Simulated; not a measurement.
Program: an electronic-structure code. Geometries: PBE0-D4/def2-TZVP. ΔE: electronic, gas phase. CCSD(T)/CBS adds triple-zeta CCSD(T) − MP2 to the extrapolated MP2 energy (def2 sets, frozen cores). def2 core potentials past Kr. For Sn outer-core shells are correlated without core-valence functions, which leaves a few kJ/mol of doubt a bond. Each species was taken in one conformer, which may not be the lowest.

Reaction (formal exchange of groups at the Sn–C bond): `C=[CH][SnH2][CH3]` + `CCOC(O)F` → `CC[O][SnH2][CH3]` + `C=CC(O)F`

```
            species  CCSD(T)/CBS(def2) energy (Eh)
`C=[CH][SnH2][CH3]`                     -332.95755
         `CCOC(O)F`                     -368.50563
 `CC[O][SnH2][CH3]`                     -409.37478
         `C=CC(O)F`                     -292.10485
```

Task: Work out ΔE.

Result: ΔE = (-409.37478) + (-292.10485) − (-332.95755) − (-368.50563) = -0.01645 Eh = -43.2 kJ/mol.

Largest T1 diagnostic among the species: 0.012.

From PBE to PBE0 (25 % exact exchange), in def2-TZVPP and without D4, ΔE moves by +3.9 kJ/mol.

Wall time of a run on species here: PBE0-D4/def2-TZVP vibrational analysis, 1.9 min. It ran on 4 threads of Intel Xeon Platinum 8581C. Shared host; development build.
